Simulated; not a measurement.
Hs, 108 electrons, occupied as [Rn] 5f13 6d6 7s2 7p1 (not the ground configuration).

Calculated with a radial shooting solver on a logarithmic mesh with Libxc functionals: scalar-relativistic Kohn-Sham, PBE, spin-unpolarised, spherical densities, finite nucleus; Fermi nuclear charge, rms radius 5.97 fm (estimated from 0.836 A^(1/3) + 0.57 fm).

Energy parts (eV):
part                       energy
total                 -1157121.95
kinetic                1486127.16
electron-nucleus      -3042125.15
Hartree                 416172.74
exchange-correlation    -17296.70

Orbitals (lengths in bohr, moments of r in powers of bohr; <r^-3> diverges for s and p1/2):
orbital  occ.  eigenvalue (eV)      <r^2>  <r^-3>       <r^4>
1s          2        -174136.2  0.0001598       -   7.843e-08
2s          2        -34828.75   0.002334       -   9.793e-06
2p          6        -26839.83   0.002340   97440  0.00001107
3s          2        -9242.207    0.01511       -   0.0003466
3p          6        -7098.107    0.01764   25240   0.0004873
3d         10        -5691.563    0.01498    2337   0.0003890
4s          2        -2587.616    0.06771       -    0.006528
4p          6        -1892.540    0.08395    7202     0.01018
4d         10        -1356.706    0.09052   625.7     0.01240
4f         14        -844.0750    0.08283   146.4     0.01161
5s          2        -649.6218     0.2653       -     0.09766
5p          6        -420.8416     0.3509    1996      0.1735
5d         10        -229.1435     0.4562   151.0      0.3064
6s          2        -112.5977      1.149       -       1.860
6p          6         -53.5240      1.808   371.1       4.790
5f         13         -52.7055     0.7277   24.07      0.9196
7s          2         -10.0589      7.783       -       94.00
6d          6          -9.0143      4.266   14.70       32.66
7p          1          -2.1947      22.04   22.60       873.4

The highest occupied level is 7p at -2.195 eV. The density falls to 0.001 e/bohr^3 at r = 4.86 bohr. Summed over all electrons, <r^2> = 96.01 bohr^2, which gives a Langevin (diamagnetic) susceptibility term of -76 x 10^-6 cm^3/mol. The electron density at the nucleus is 2.821e+07 e/bohr^3 (large components only).

Time and hardware: the calculation behind this took 0.19 s on one thread (processor not recorded).
